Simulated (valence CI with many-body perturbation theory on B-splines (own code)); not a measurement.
# Energy levels of Md⁸⁶⁺

Calculated by configuration interaction combined with many-body perturbation theory (CI+MBPT): five valence electrons over a frozen Dirac-Fock core [Ne], a basis of 9 s, 9 p, 8 d, 6 f, 3 g, 1 h functions for each j, with the one-electron correlation potential Σ1 (screened to all orders), the two-electron term Σ2, the three-electron term Σ3, Breit, model QED; selected single and double excitations, second order for the rest (own B-spline code, finite nucleus).

The last digits are not significant, and no measured levels were compared; by estimate large intervals hold to a few tenths of a per cent, small ones and those within an open d or f shell to about a per cent. Among the levels kept, up to 620 cm⁻¹ of a level comes from second order outside the variational space, and about a tenth of that is noise between levels of different J, which matters for small intervals.

Levels 1 to 45 of 53, with energies above the lowest level, (3s^2 3p1/2^2 3p3/2) J=3/2. "Leading %" is the weight of the configuration and term that name the level; weights of strongly mixed levels are sums over their largest components and can fall short. In the jj column 3d3/2^4 stands for four electrons in 3d with j = 3/2. Lifetimes count E1, E2, E3, M1 and M2 decay at the calculated energies, and are blank where another channel may lead or the interval is too uncertain; long ones can be off by a factor of two.

```
No.  Configuration  Term    J  E (eV)  Leading %                      Leading jj     Second component  Lifetime
  1        3s2 3p3   2P°  3/2     0.0         49      3s^2 3p1/2^2 3p3/2 (100 %)     28 % 3s2 3p3 2D°          
  2     3s2 3p2 3d    2D  3/2   344.7         43      3s^2 3p1/2^2 3d3/2 (100 %)   32 % 3s2 3p2 3d 4F   36.8 ps
  3     3s2 3p2 3d    2D  5/2   706.0         37      3s^2 3p1/2^2 3d5/2 (100 %)   18 % 3s2 3p2 3d 4D    640 fs
  4        3s2 3p3   4S°  3/2  1662.4         55      3s^2 3p1/2 3p3/2^2 (100 %)     44 % 3s2 3p3 2D°   24.8 ps
  5        3s2 3p3   2D°  5/2  1677.8        100      3s^2 3p1/2 3p3/2^2 (100 %)                        37.9 ps
  6        3s2 3p3   2P°  1/2  1701.6        100      3s^2 3p1/2 3p3/2^2 (100 %)                        40.6 ps
  7         3s 3p4    4P  5/2  1958.0         63       3s 3p1/2^2 3p3/2^2 (92 %)       29 % 3s 3p4 2D    185 fs
  8     3s2 3p2 3d    4F  3/2  1988.4         22   3s^2 3p1/2 3p3/2 3d3/2 (60 %)       21 % 3s 3p4 2P    190 fs
  9         3s 3p4    2S  1/2  2000.2         36       3s 3p1/2^2 3p3/2^2 (55 %)   24 % 3s2 3p2 3d 4D    153 fs
 10     3s2 3p2 3d    4F  5/2  2000.4         47   3s^2 3p1/2 3p3/2 3d3/2 (98 %)   42 % 3s2 3p2 3d 2F   24.8 ps
 11     3s2 3p2 3d    4D  1/2  2008.5         56   3s^2 3p1/2 3p3/2 3d3/2 (77 %)       15 % 3s 3p4 2S    914 fs
 12     3s2 3p2 3d    4D  3/2  2011.1         24   3s^2 3p1/2 3p3/2 3d3/2 (77 %)   22 % 3s2 3p2 3d 2D    162 fs
 13     3s2 3p2 3d    2G  7/2  2017.0         58  3s^2 3p1/2 3p3/2 3d3/2 (100 %)   25 % 3s2 3p2 3d 2F    124 ps
 14     3s2 3p2 3d    2D  5/2  2067.1         37   3s^2 3p1/2 3p3/2 3d3/2 (95 %)   24 % 3s2 3p2 3d 2F   18.0 fs
 15     3s2 3p2 3d    2P  1/2  2089.5         32   3s^2 3p1/2 3p3/2 3d3/2 (78 %)   25 % 3s2 3p2 3d 4P   12.0 fs
 16     3s2 3p2 3d    2D  3/2  2096.5         22   3s^2 3p1/2 3p3/2 3d3/2 (62 %)       20 % 3s 3p4 2P   7.96 fs
 17      3s 3p3 3d   4D°  5/2  2298.0         28   3s 3p1/2^2 3p3/2 3d3/2 (97 %)   16 % 3s 3p3 3d 6D°   4.10 ps
 18      3s 3p3 3d   4D°  3/2  2300.4         29   3s 3p1/2^2 3p3/2 3d3/2 (96 %)   18 % 3s 3p3 3d 6D°    860 fs
 19      3s 3p3 3d   4P°  1/2  2305.4         47   3s 3p1/2^2 3p3/2 3d3/2 (99 %)   24 % 3s 3p3 3d 6D°   3.93 ps
 20      3s 3p3 3d   2F°  7/2  2315.1         28   3s 3p1/2^2 3p3/2 3d3/2 (99 %)   22 % 3s 3p3 3d 4F°   4.74 ps
 21      3s 3p3 3d   2D°  3/2  2337.0         19   3s 3p1/2^2 3p3/2 3d3/2 (79 %)   11 % 3s 3p3 3d 4D°    146 fs
 22     3s2 3p 3d2   4G°  5/2  2340.5         30       3s^2 3p1/2 3d3/2^2 (61 %)  23 % 3s2 3p 3d2 2F°    234 fs
 23     3s2 3p2 3d    4D  7/2  2341.1         48  3s^2 3p1/2 3p3/2 3d5/2 (100 %)   36 % 3s2 3p2 3d 4F   35.1 ps
 24      3s 3p3 3d   4D°  1/2  2357.0         36   3s 3p1/2^2 3p3/2 3d3/2 (78 %)   25 % 3s 3p3 3d 2P°   58.6 fs
 25     3s2 3p2 3d    2G  9/2  2358.5         65  3s^2 3p1/2 3p3/2 3d5/2 (100 %)   34 % 3s2 3p2 3d 4F    478 ps
 26     3s2 3p2 3d    2P  3/2  2362.0         48   3s^2 3p1/2 3p3/2 3d5/2 (99 %)   22 % 3s2 3p2 3d 4P    752 fs
 27     3s2 3p2 3d    2F  5/2  2367.1         41  3s^2 3p1/2 3p3/2 3d5/2 (100 %)   24 % 3s2 3p2 3d 2D    890 fs
 28     3s2 3p 3d2   4G°  5/2  2380.8         19   3s 3p1/2^2 3p3/2 3d3/2 (62 %)   18 % 3s 3p3 3d 2F°   16.1 fs
 29     3s2 3p2 3d    4P  5/2  2389.6         41   3s^2 3p1/2 3p3/2 3d5/2 (98 %)   39 % 3s2 3p2 3d 2D    308 fs
 30     3s2 3p2 3d    2F  7/2  2395.7         69   3s^2 3p1/2 3p3/2 3d5/2 (99 %)   17 % 3s2 3p2 3d 4F    372 fs
 31     3s2 3p2 3d    2D  3/2  2409.3         59  3s^2 3p1/2 3p3/2 3d5/2 (100 %)   24 % 3s2 3p2 3d 2P    521 fs
 32     3s2 3p2 3d    2P  1/2  2412.9         54   3s^2 3p1/2 3p3/2 3d5/2 (99 %)   38 % 3s2 3p2 3d 2S    404 fs
 33     3s2 3p 3d2   2P°  1/2  2439.6         39       3s^2 3p1/2 3d3/2^2 (78 %)  28 % 3s2 3p 3d2 4D°   12.5 fs
 34     3s2 3p 3d2   2D°  3/2  2448.5         33       3s^2 3p1/2 3d3/2^2 (77 %)  24 % 3s2 3p 3d2 4F°   8.09 fs
 35      3s 3p3 3d   4F°  9/2  2636.0         51   3s 3p1/2^2 3p3/2 3d5/2 (99 %)   24 % 3s 3p3 3d 6D°   10.4 ps
 36     3s 3p2 3d2    4F  3/2  2654.1         44      3s 3p1/2^2 3d3/2^2 (100 %)   22 % 3s 3p2 3d2 6G   5.59 ps
 37      3s 3p3 3d   2D°  5/2  2663.2         29   3s 3p1/2^2 3p3/2 3d5/2 (97 %)   21 % 3s 3p3 3d 4D°    201 fs
 38     3s 3p2 3d2    4F  5/2  2669.8         22       3s 3p1/2^2 3d3/2^2 (99 %)   11 % 3s 3p2 3d2 2F   4.45 ps
 39      3s 3p3 3d   4D°  7/2  2673.2         33   3s 3p1/2^2 3p3/2 3d5/2 (94 %)   18 % 3s 3p3 3d 2F°    411 fs
 40      3s 3p3 3d   2D°  3/2  2680.0         35   3s 3p1/2^2 3p3/2 3d5/2 (93 %)   16 % 3s 3p3 3d 4D°    241 fs
 41      3s 3p3 3d   2F°  7/2  2692.1         24   3s 3p1/2^2 3p3/2 3d5/2 (77 %)   16 % 3s 3p3 3d 4D°   68.8 fs
 42     3s 3p2 3d2    4P  1/2  2702.9         42       3s 3p1/2^2 3d3/2^2 (99 %)   17 % 3s 3p2 3d2 2P   4.85 ps
 43     3s2 3p 3d2   4F°  5/2  2706.6         24   3s^2 3p1/2 3d3/2 3d5/2 (67 %)  15 % 3s2 3p 3d2 4D°    331 fs
 44     3s2 3p 3d2   4G°  7/2  2709.2         46   3s^2 3p1/2 3d3/2 3d5/2 (92 %)  14 % 3s2 3p 3d2 2G°    309 fs
 45      3s 3p3 3d   2P°  1/2  2712.8         42   3s 3p1/2^2 3p3/2 3d5/2 (88 %)   26 % 3s 3p3 3d 4D°    509 fs
```

The ionisation energy to 3s2 3p2 3P_0 of the next ion comes out as 12685 eV (NIST: 12680 ± 240 eV (theoretical)). All 53 levels together are meant to be complete up to 2825.0 eV.

Run time: the calculation behind this took 2.9 min (wall time) on one thread of Arm Neoverse V1. The host was shared, so the time is rough.
